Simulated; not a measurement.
Reactions of C$_{2}$H$_{7}$BrGe (`[GeH3][CH2]CBr`).

Gas-phase electronic energies from the program, PBE0-D4/def2-TZVP geometries. CBS: MP2 limit from def2 TZ/QZ plus the TZ coupled-cluster correction, frozen cores. This one scheme is used for every species, atoms too. Open shells (•) are unrestricted, without spin–orbit coupling. Spin–orbit coupling would lower the free atoms: a little for C; clearly for Br, Ge. Elements past krypton have def2 core potentials. For Br, Ge, Te outer-core shells are correlated without core-valence functions, so the limit isn't a true one: a few kJ/mol of doubt a bond, and 10 to 20 or more in all where bonds break to atoms. Scalar relativity is left out up to krypton. One conformer a species, not always the lowest.

**Question.** Order these by ΔE at CCSD(T)/CBS, lowest first. (Estimate.)
A. `[GeH3][CH2]CBr` → Br• + `[CH2][CH2][GeH3]`•
B. `[GeH3][CH2]CBr` + `BO` → `BO[CH2][GeH3]` + `CBr`
C. `[GeH3][CH2]CBr` → Br• + 2 C• + Ge• + 7 H•
D. `[GeH3][CH2]CBr` + `[GeH3][TeH]` → `[GeH3][Te][GeH3]` + `CCBr`
E. `[GeH3][CH2]CBr` + HBr → `BrCBr` + `[CH3][GeH3]`
F. `[GeH3][CH2]CBr` + `N[SiH](O)O` → `O[SiH](O)[NH][GeH3]` + `CCBr`
G. `[GeH3][CH2]CBr` + `C=CBr` → `C=[C]([GeH3])Br` + `CCBr`

**Answer.** D (-0.90 eV), F (-0.27 eV), G (-0.10 eV), E (+0.33 eV), B (+0.71 eV), A (+3.34 eV), C (+37.42 eV).

Largest T1 diagnostic: 0.014, for `BO`.

Wall times of runs on species here (2 to 12 atoms): PBE0-D4/def2-TZVP relaxation (15 runs), 2.5 to 68 s each on 2 to 4 threads, plus one NVIDIA H100 GPU for 2 of the runs; PBE0-D4/def2-TZVP vibrational analysis (11 runs), 3.5 s to 2 min each on 2 to 4 threads. They ran on various AMD EPYC and Arm Neoverse processors (where recorded). Some hosts and some GPUs were shared, and the program was a development build.
